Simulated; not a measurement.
The gradient vanishes at this geometry of H6OSi3 (point group Cs).

```xyz
10

Si     1.6326     0.3393    -0.0094
Si    -0.1036    -0.8685     0.2871
Si    -2.1884     0.0343    -0.1530
O      3.1819    -0.1307     0.2507
H      1.5633     1.7410    -0.4908
H      0.0515    -2.2586     0.7708
H     -2.3373     0.4438    -1.5744
H     -2.4843     1.2151     0.7004
H     -3.1871    -1.0280     0.1426
H      3.8712     0.5123     0.0762
```
Charge 0, spin multiplicity 1.

Is this stationary point a minimum or a saddle point for PBE0/def2-TZVP, restricted? Give the evidence from the Hessian.

Saddle of order 2, 212i, 91i cm⁻¹. Vibrational wavenumbers (cm⁻¹): 212i, 91i, 82, 145, 184, 212 (the lowest ones). The lowest imaginary mode moves mainly H6, H5. Stepping along it and relaxing lowers the energy by 3.80 kcal/mol: the bonds are kept (that point against this one: Si–Si 2.19/2.34 against 2.14/2.31 Å; sorted bond angles differing by up to 20°; O–Si–Si–Si torsions 154° against 180°), and the point group is then C1 (minimum). Another start of this set ends 19.1 kcal/mol lower than the final point ([SiH3][Si@H]1O[SiH2]1; C1).
